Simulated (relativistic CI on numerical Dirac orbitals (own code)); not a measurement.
## Sensitivity of the levels of Rn28+ to α and to the nuclear radius

These numbers are calculated, not measured: Dirac-Coulomb-Breit CI, KLI orbitals optimised for each configuration, derivatives by finite differences, unscaled Slater integrals, QED left out (own radial code, finite nucleus).

CI space (outside the closed core [Ar] 3d10 4s2): 4p6 4d10 4f12, 4p6 4d10 4f11 5s, 4p6 4d10 4f10 5s2, 4p6 4d9 4f13, 4p6 4d10 4f11 5p, 4p6 4d8 4f14, 4p6 4d10 4f11 5d, 4p5 4d10 4f13. Levels of other configurations are missing.

With x = (α/α₀)² − 1 an excitation energy changes as ω = ω₀ + qx; K = 2q/ω₀ is the relative enhancement. Terms are leading LS components, so labels can repeat. The field-shift factor is F = δν/δ⟨r²⟩ for the transition from the lowest level.

Lowest level 4p6 4d10 4f12 3H_6.

```
                 Level  ω₀ (cm⁻¹)  q (cm⁻¹)  F (GHz/fm²)
    4p6 4d10 4f12 3F_4      11389     -1781       0.0767
    4p6 4d10 4f12 1D_2      47657      4862         1.14
    4p6 4d10 4f12 3H_5      55348     53170         4.46
    4p6 4d10 4f12 3F_4      67535     54170         4.74
    4p6 4d10 4f12 3F_3      71342     53790         4.77
    4p6 4d10 4f12 3P_2     105977     54770         5.45
    4p6 4d10 4f12 3P_0     106668     11380         2.72
    4p6 4d10 4f12 3H_4     120610    107500         9.18
    4p6 4d10 4f12 1I_6     120695     48840         5.35
    4p6 4d10 4f12 3P_1     130955     54100         5.83
    4p6 4d10 4f12 1D_2     159454    100900         9.41
    4p6 4d10 4f12 1S_0     247342     95360           11
4p6 4d10 4f11 5s 5I°_8     885418   -890600         1960
```

At this charge energies of transitions that change n are usually good to better than 1 %, and those within a shell (Δn = 0) to a few per cent. Terms inside the open d or f shell come out 10 to 20 % too wide with unscaled integrals.

(1) Which transition from the lowest level has the largest |K|?

Answers

(1) 4p6 4d10 4f11 5s 5I°_8 at 885418 cm⁻¹, K = -2.01.
